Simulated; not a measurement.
A set of 12 reactions (substitution), with CCSD(T)/CBS values in kJ/mol:

| reaction | ΔE |
| --- | --- |
| `B[CH2][GaH][CH3]` + H–F → `[CH3][GaH][CH2]F` + BH₃ | 164.7 |
| `C=CCOC=O` + `CN[SiH2]Cl` → `C=CN(C)[SiH2]Cl` + `COC=O` | -0.5 |
| `NCCS` + H₂Te → `NC[TeH]` + CH₃SH | 9.6 |
| `O=CC(O)[SiH2]O` + `OCC1CO1` → `O=COCC1CO1` + `OC[SiH2]O` | -17.2 |
| `CC(C)O[SiH3]` + `C[O][SnH2][SeH]` → `C[O][SnH2][Se]C` + `CCO[SiH3]` | 22.9 |
| `OC[Te][GeH3]` + `NBCl` → `OCNBCl` + `[GeH3][TeH]` | 17.0 |
| `CC(C)OB(N)F` + `[NH2][Zr]([F])([F])[F]` → `CC(C)[NH][Zr]([F])([F])[F]` + `NB(O)F` | -11.1 |
| `CC(=S)[SeH]` + CH₃NH₂ → `CNC(C)=S` + H₂Se | -47.1 |
| `[F][SnH2][CH2]Cl` + H–F → `FCCl` + `[F][SnH3]` | 73.9 |
| `C/C=N/C` + `[OH][Zn][SH]` → `C[S][Zn][OH]` + `C=NC` | 49.6 |
| `[CH3][Zn][CH2][AlH2]` + `N=CS` → `N=CS[CH2][AlH2]` + `[CH3][ZnH]` | 45.6 |
| `CC(C)CCS` + `CC(=O)O` → `CC(=O)OC(C)C` + `CCS` | 22.5 |

Calculated with an electronic-structure code (gas phase, PBE0-D4/def2-TZVP geometries, no zero-point term in ΔE). CCSD(T)/CBS is the MP2 limit (def2-TZVPP, def2-QZVPP) plus CCSD(T) − MP2 in def2-TZVPP, frozen cores. This one scheme is used for every species. Functionals use def2-TZVPP. Elements past krypton have def2 core potentials. For Ga, Ge, Se, Sn, Te, Zr outer-core shells are correlated without core-valence functions, which leaves a few kJ/mol of doubt a bond. Scalar relativity is left out up to krypton. One conformer a species, not always the lowest. Close contacts that the SMILES don't draw, and that count in the energies: Al···S 2.51 Å in `N=CS[CH2][AlH2]`.

(1) Give the mean, mean absolute and largest difference (level minus CCSD(T)/CBS, kJ/mol) for: r2SCAN-D4, PBE0-D4, ωB97X-V, ωB97M-V, PBE, PBE0, HF/def2-TZVPP, MP2/def2-TZVPP, CCSD/def2-TZVPP, HF/def2-QZVPP, MP2/def2-QZVPP, HF/CBS(def2), MP2/CBS(def2), CCSD/CBS(def2). (Best estimate.)

The largest T1 diagnostic in the set is 0.017, for `[NH2][Zr]([F])([F])[F]` (customary mark 0.02).

CCSD(T)/CBS is a level of theory with its own doubt, and the functionals carry their triple-zeta basis error, so these figures describe this set and don't rank the functionals.

Results:

(1) The calculation gave: 
```csv
level,mean,mean absolute,largest
r2SCAN-D4,-4.6,6.6,-23.4
PBE0-D4,-3.6,5.1,-17.7
ωB97X-V,-5.9,9.0,-24.2
ωB97M-V,-3.8,6.6,-19.7
PBE,-4.6,6.1,-25.4
PBE0,-3.7,5.7,-22.3
HF/def2-TZVPP,-8.4,16.7,-40.8
MP2/def2-TZVPP,1.0,3.9,9.7
CCSD/def2-TZVPP,-1.9,4.7,-12.7
HF/def2-QZVPP,-8.4,16.7,-41.2
MP2/def2-QZVPP,2.0,4.6,11.6
HF/CBS(def2),-8.4,16.7,-41.2
MP2/CBS(def2),2.7,5.5,13.2
CCSD/CBS(def2),-0.2,2.3,-4.9
```

Wall-clock times of runs on species here (2 to 18 atoms): PBE0-D4/def2-TZVPP single point (47 runs), 0.15 to 9 s each on 2 to 4 threads, plus one NVIDIA H100 GPU for 6 of the runs; B97M-V/def2-TZVPP single point (35 runs), 0.45 to 17 s each on 2 to 4 threads, plus one NVIDIA H100 GPU for 4 of the runs; MP2/def2-QZVPP single point (36 runs), 3.6 to 41 s each on 2 to 4 threads, plus one NVIDIA H100 GPU for 8 of the runs; PBE0-D4/def2-TZVP vibrational analysis (32 runs), 1.2 s to 7.6 min each on 2 to 4 threads, plus one NVIDIA H100 GPU for 3 of the runs. They ran on various AMD EPYC, Arm Neoverse and Intel Xeon processors (where recorded). Some hosts and some GPUs were shared, so the times are rough. The program was a development build.
